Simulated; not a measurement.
Computed with an electronic-structure code on PBE0-D4/def2-TZVP structures; ΔE is electronic, products minus reactants. CCSD(T)/CBS adds triple-zeta CCSD(T) − MP2 to the extrapolated MP2 energy (def2 sets, frozen cores). This one scheme is used for every species. DFT in def2-TZVPP. For Ga, Se outer-core shells are correlated without core-valence functions, which leaves a few kJ/mol of doubt a bond. Scalar relativity is left out up to krypton. One conformer a species, not always the lowest.

Reaction (ligand exchange at a Ga–Se bond): `C[Se][GaH][F]` + `BN` → `B[NH][GaH][F]` + `C[SeH]`

Question: Is it downhill or uphill in electronic energy at CCSD(T)/CBS, and by how much? (Estimate.)

Answer: The calculation gave: Uphill: ΔE = +68.0 kJ/mol.

Question: What do these levels give: B97M-V, revPBE, r2SCAN0, HF/def2-QZVPP, SCS-MP2/def2-QZVPP, CCSD/CBS(def2)? (Estimate.)

Answer: The calculation gave: B97M-V 71.3, revPBE 76.5, r2SCAN0 75.1, HF/def2-QZVPP 61.5, SCS-MP2/def2-QZVPP 62.5, CCSD/CBS(def2) 66.4 kJ/mol.

Largest T1 diagnostic among the species: 0.014.

At CCSD(T), def2-SVP lies −5.8 kJ/mol from the extrapolated value and def2-TZVPP −4.3 kJ/mol. Leaving LDA and LC-ωPBE aside and taking each functional with its dispersion term where it has one, the values, not all of them listed here, spread over 12.3 kJ/mol, from ωB97X-V to PBE-D4.

Wall-clock times of runs on species here (6 to 8 atoms): PBE-D4/def2-TZVPP single point (4 runs), 0.7 to 2.9 s each; CCSD(T)/def2-SVP single point (4 runs), 0.35 to 9.5 s each; MP2/def2-QZVPP single point (3 runs), 9.5 to 28 s each; PBE0-D4/def2-TZVP vibrational analysis (4 runs), 9 s to 2.2 min each. They ran on 2 to 4 threads of Arm Neoverse V1 (where recorded). Some hosts were shared, and the program was a development build.
